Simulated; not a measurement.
The numbers below are computed, except where a source is named.
U15+, configuration [Xe] 4f14 5d9 (the NIST ground configuration). Level of theory: Dirac Kohn-Sham, PBE, spin-unpolarised, spherical densities, finite nucleus; open shells are shared between the two j in proportion to 2j + 1; Fermi nuclear charge, rms radius 5.8571 fm (a radial shooting solver on a logarithmic mesh with Libxc functionals).

Normalised radial functions P(r) = r R(r) (large component), r in bohr:

r	5p3/2
0.0009349	0.0027
0.001227	0.0045
0.001611	0.0074
0.002097	0.0118
0.002753	0.0192
0.003613	0.0307
0.004705	0.0479
0.006176	0.0745
0.008106	0.1132
0.01064	0.1669
0.01385	0.2335
0.01819	0.3116
0.02387	0.3823
0.03108	0.4120
0.0408	0.3551
0.05355	0.1661
0.06973	-0.1368
0.09153	-0.4579
0.1201	-0.5599
0.1564	-0.2589
0.2053	0.3667
0.2695	0.8055
0.3509	0.5384
0.4606	-0.3865
0.6046	-1.2342
0.7873	-1.3540
1.033	-0.8546
1.356	-0.3154
1.766	-0.0665
2.318	-0.0062

5p3/2: eigenvalue -439.62 eV, 3 radial nodes at r = 0.0624, 0.176, 0.416 bohr, <r> = 0.753 bohr, 90 % of the charge inside 1.06 bohr.

Run time: the run behind this needed 0.14 s of wall time on one thread (processor not recorded).
